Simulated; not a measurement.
All-electron atom: Mg II in [Ne] 3s1.

Calculated with a radial shooting solver on a logarithmic mesh with Libxc functionals: scalar-relativistic Kohn-Sham, PBE, spin-unpolarised, spherical densities, finite nucleus; Fermi nuclear charge, rms radius 3.057 fm.

Energy parts (hartree):
total: -199.98721
kinetic: 200.23441
electron-nucleus: -476.24343
Hartree: 92.16955
exchange-correlation: -16.14774

Orbitals (lengths in bohr, moments of r in powers of bohr; <r^-3> diverges for s and p1/2; r(90%) holds 90 % of the orbital's charge):
orbital  occ.  eigenvalue (hartree)     <r>  r(90%)  <r^-3>
1s          2             -46.63010  0.1306   0.234       -
2s          2              -3.26757  0.6965    1.11       -
2p          6              -2.04606  0.6877    1.17   25.63
3s          1              -0.41814   2.794    4.23       -
3p          0              -0.25901   3.503    5.37   1.179

The highest occupied level is 3s at -11.378 eV. The electron density at the nucleus is 1162 e/bohr^3 (large components only). For comparison, the ionisation energy in NIST's Atomic Spectra Database is 15.035 eV (measured). In exact Kohn-Sham theory the highest level is minus the ionisation energy, but local and semilocal functionals leave it too shallow, through self-interaction and a potential that decays too fast; potentials with the right tail come closer. The density falls to 0.001 e/bohr^3 at r = 3.81 bohr. Summed over all electrons, <r^2> = 13.87 bohr^2, which gives a Langevin (diamagnetic) susceptibility term of -11 x 10^-6 cm^3/mol.

Beside tabulated values, note that spin-unpolarised runs miss the spin-polarisation part of the exchange energy of open shells.

Time and hardware: the run behind this needed 0.08 s of wall time on one thread (processor not recorded).
